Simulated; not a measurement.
Molecular dynamics of FH₈NO₂Si₃

Input file:

```yaml
crystal:
  periodic: [false, false, false]
  atoms:
    - { symbol: Si, position_ang: [0.036512, -0.136632, 0.089665] }
    - { symbol: "N", position_ang: [-0.387544, 0.124633, 1.764024] }
    - { symbol: H, position_ang: [-0.932039, 0.996607, 1.925916] }
    - { symbol: H, position_ang: [0.43818, 0.182766, 2.394548] }
    - { symbol: O, position_ang: [1.688945, -0.087381, -0.140802] }
    - { symbol: Si, position_ang: [2.404573, -1.396087, -0.949956] }
    - { symbol: H, position_ang: [1.858694, -1.611182, -2.274066] }
    - { symbol: H, position_ang: [3.80157, -1.051713, -1.077468] }
    - { symbol: H, position_ang: [2.304499, -2.630854, -0.198856] }
    - { symbol: F, position_ang: [-0.680051, 1.006138, -0.816525] }
    - { symbol: O, position_ang: [-0.476168, -1.637435, -0.423386] }
    - { symbol: Si, position_ang: [-1.461506, -2.568772, 0.591506] }
    - { symbol: H, position_ang: [-0.775039, -2.985468, 1.796303] }
    - { symbol: H, position_ang: [-2.685688, -1.888789, 0.959236] }
    - { symbol: H, position_ang: [-1.798838, -3.747431, -0.173038] }
basis:
  gaussian: { orbitals: STO-3G }
hamiltonian:
  xc: pbe0
  dispersion: d4
md:
  timestep: 2.5
  n_steps: 40
  ensemble: nve
  temperature: 3000.0
  initial_velocities: maxwell_boltzmann
  seed: 462670
```

Run as:

```bash
$ dft run input.yaml --threads 1 --pin off --max-ram 2048MiB --backend cpu --events-out ev --progress --plain --runs-dir out
```

It starts from a relaxed structure.

Output, in part (step lines, the closing report, with atoms numbered from 0):

```
md step     0: t =     0.00 fs  T =  3000.0 K  F+E_penalty+E_count = -31660.25177854 eV  E_kin = 5.041140 eV  conserved = -31655.21063858 eV  (23 SCF iters)
[... lines left out ...]
Total energy: -31641.38508873 eV, -1162.7994547098 hartree
Atom 0 at    -0.351156    -0.329808    -0.382962 Å, force     2.128391     0.115319    -1.089990 eV/Å
Atom 1 at    -2.670500    -1.349943     1.230562 Å, force     1.066691    -0.190314    -3.830122 eV/Å
Atom 2 at    62.269376    22.208510    32.172862 Å, force    -0.000390    -0.000170    -0.000060 eV/Å
Atom 3 at    -3.322431    -1.934248     1.841365 Å, force     0.402701    -0.878685     0.529321 eV/Å
Atom 4 at     1.243773    -0.251432    -0.978968 Å, force     1.240447     0.319832     1.581428 eV/Å
Atom 5 at     2.774587    -1.053353    -0.423373 Å, force    -4.641592     0.942948     0.397015 eV/Å
Atom 6 at     3.562284    -0.753084    -1.508025 Å, force     1.859997     0.859050    -1.157537 eV/Å
Atom 7 at     3.120082    -0.579151     0.943466 Å, force     0.063715    -0.490841    -0.941243 eV/Å
Atom 8 at     2.445338    -2.427770    -0.645588 Å, force     0.286488    -0.721204     0.792319 eV/Å
Atom 9 at    -0.838562     1.213299    -1.012593 Å, force     0.054110    -2.526343     0.767126 eV/Å
Atom 10 at    -0.524678    -2.002529    -0.853590 Å, force    -4.077246     1.194308     1.274387 eV/Å
Atom 11 at    -2.240950    -2.511937    -0.266057 Å, force     0.194809    -0.742275    -1.063521 eV/Å
Atom 12 at     4.067083    -3.522897    25.856289 Å, force     0.000279     0.000189    -0.000390 eV/Å
Atom 13 at    -3.287581    -2.474018    -1.564715 Å, force     2.244158     0.218208     2.628649 eV/Å
Atom 14 at    -1.887137    -4.019379    -0.112970 Å, force    -0.822558     1.899979     0.112618 eV/Å
Dipole moment:    -3.205776    -1.242016    -3.213465 e Å
```

The steps, from the saved trajectory:

```csv
time (fs),T (K),potential energy less start (eV),conserved less start (meV/atom)
0,3000,0.000,0.00
2.5,2414,1.665,45.35
5,2111,1.878,25.63
7.5,1258,3.516,39.26
10,1351,3.309,35.92
12.5,1777,2.322,17.84
15,1931,2.608,54.15
17.5,2220,2.047,49.15
20,1421,3.610,63.82
22.5,1465,3.468,59.19
25,1688,2.868,44.30
27.5,1342,4.535,116.54
30,2273,3.411,145.97
32.5,1399,5.083,159.53
35,1507,4.814,153.63
37.5,2216,3.708,159.37
40,2637,2.151,102.75
42.5,3163,7.045,487.96
45,10076,6.224,1207.66
47.5,8172,10.270,1264.02
50,8040,13.788,1483.79
52.5,7039,15.184,1464.76
55,7616,14.354,1474.06
57.5,8144,11.285,1328.61
60,30911,21.129,4535.27
62.5,113296,19.789,13675.26
65,112663,20.826,13673.43
67.5,112259,21.556,13676.82
70,112380,20.817,13668.13
72.5,112180,21.349,13673.28
75,112072,21.452,13668.01
77.5,111947,21.731,13672.63
80,111729,22.120,13674.10
82.5,111699,22.092,13668.94
85,111495,22.577,13678.43
87.5,111741,21.972,13665.64
90,112010,21.565,13668.64
92.5,112320,21.051,13669.06
95,112730,20.272,13663.10
97.5,113026,19.932,13673.60
100,113588,18.867,13665.56
```

The run went to its last step. The conserved energy changed by up to 14000 meV per atom, so the integration failed: the time step of 2.5 fs is too long for the fastest motions that this run met, and the later frames carry no physical meaning.

Parted: Si1–N2 1.75 → 3.00 Å, N2–H3 1.04 → 75.69 Å, Si12–H13 1.45 → 26.89 Å. Joined: N2–Si12 3.13 → 1.94 Å. It ends as FH6NO2Si3 + H + H. Pairs count as bonded within 1.25 times the sum of covalent radii (0.12 Å more for H–H).

Last frame:

```xyz
15
Properties=species:S:1:pos:R:3
Si -0.351 -0.330 -0.383
N -2.671 -1.350 1.231
H 62.269 22.209 32.173
H -3.322 -1.934 1.841
O 1.244 -0.251 -0.979
Si 2.775 -1.053 -0.423
H 3.562 -0.753 -1.508
H 3.120 -0.579 0.944
H 2.445 -2.428 -0.646
F -0.839 1.213 -1.013
O -0.525 -2.002 -0.854
Si -2.241 -2.512 -0.266
H 4.067 -3.523 25.856
H -3.288 -2.474 -1.565
H -1.887 -4.019 -0.113
```

The run took 2.3 min on 1 thread of Intel(R) Xeon(R) 6975P-C (Granite Rapids), with other jobs on the host, peak memory 0.19 GiB.
